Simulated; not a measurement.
Reactions of H11NSi4, SMILES `[SiH3][SiH2]N[SiH2][SiH3]`.

Isolated molecules relaxed with PBE0-D4/def2-TZVP; ΔE leaves out vibrations. CCSD(T)/CBS adds triple-zeta CCSD(T) − MP2 to the extrapolated MP2 energy (def2 sets, frozen cores). This one scheme is used for every species, atoms too. For atomizations the MP2-based limit and the directly extrapolated one differ by several kJ/mol either way, and by 10 to 25 for some Ge, Se and Sn compounds, so smaller differences from it don't rank the levels. Functionals use def2-TZVPP. Open shells (•) are unrestricted, without spin–orbit coupling. Spin–orbit coupling would lower the free atoms: a little for Si. def2 core potentials past Kr. For Ge, Sn outer-core shells are correlated without core-valence functions, so the limit isn't a true one: a few kJ/mol of doubt a bond, and 10 to 20 or more in all where bonds break to atoms. Scalar relativity is left out up to krypton. One conformer a species, not always the lowest.

```
                                                                                     reaction  r2SCAN-D4 (kJ/mol)  MP2/CBS(def2) (kJ/mol)  CCSD(T)/CBS(def2) (kJ/mol)
       `[SiH3][SiH2]N[SiH2][SiH3]` + `[OH][SnH3]` → `[SiH3][SiH2][O][SnH3]` + `N[SiH2][SiH3]`                 -49                     -49                         -49
                                             `[SiH3][SiH2]N[SiH2][SiH3]` → 11 H• + N• + 4 Si•                4844                    4825                        4869
                    `[SiH3][SiH2]N[SiH2][SiH3]` + `OBO` → `OBO[SiH2][SiH3]` + `N[SiH2][SiH3]`                 -30                     -27                         -28
                           `[SiH3][SiH2]N[SiH2][SiH3]` + HCl → `[SiH3][SiH2]N[SiH2]Cl` + SiH₄                -115                    -127                        -116
                    `[SiH3][SiH2]N[SiH2][SiH3]` + `OBF` → `FBO[SiH2][SiH3]` + `N[SiH2][SiH3]`                 -29                     -26                         -27
                    `[SiH3][SiH2]N[SiH2][SiH3]` + CH₃NH₂ → `CN[SiH2][SiH3]` + `N[SiH2][SiH3]`                  10                      13                          13
`[SiH3][SiH2]N[SiH2][SiH3]` + `B[SiH2][SiH3]` → `[SiH3][SiH2][SiH2][SiH3]` + `BN[SiH2][SiH3]`                -124                    -120                        -119
        `[SiH3][SiH2]N[SiH2][SiH3]` + `BO[SiH2]S` → `[SiH3][SiH2]O[SiH2]S` + `BN[SiH2][SiH3]`                 -54                     -52                         -52
      `[SiH3][SiH2]N[SiH2][SiH3]` + `[SH][GeH3]` → `[SiH3][SiH2]S` + `[SiH3][SiH2][NH][GeH3]`                  31                      27                          29
                      `[SiH3][SiH2]N[SiH2][SiH3]` + `SS` → `[SiH3][SiH2]SS` + `N[SiH2][SiH3]`                 -11                     -11                          -7
```

Largest T1 diagnostic: 0.014, for `B[SiH2][SiH3]`.

Wall-clock times of runs on species here (2 to 16 atoms): PBE0-D4/def2-TZVPP single point (23 runs), 0.2 to 8 s each on 2 to 4 threads, plus one NVIDIA H100 GPU for one of the runs; r2SCAN-D4/def2-TZVPP single point (23 runs), 0.6 to 12 s each on 2 to 4 threads, plus one NVIDIA H100 GPU for one of the runs; PBE0-D4/def2-TZVP relaxation (23 runs), 0.65 s to 2.7 min each on 2 to 4 threads, plus one NVIDIA H100 GPU for one of the runs; CCSD(T)/def2-TZVPP single point (23 runs), 0.25 s to 16 min each on 2 to 4 threads, plus one NVIDIA H100 GPU for 2 of the runs; PBE0-D4/def2-TZVP vibrational analysis (18 runs), 1.5 s to 6.3 min each on 2 to 4 threads, plus one NVIDIA H100 GPU for one of the runs. They ran on various AMD EPYC, Arm Neoverse and Intel Xeon processors (where recorded). Some hosts and some GPUs were shared, and the program was a development build.
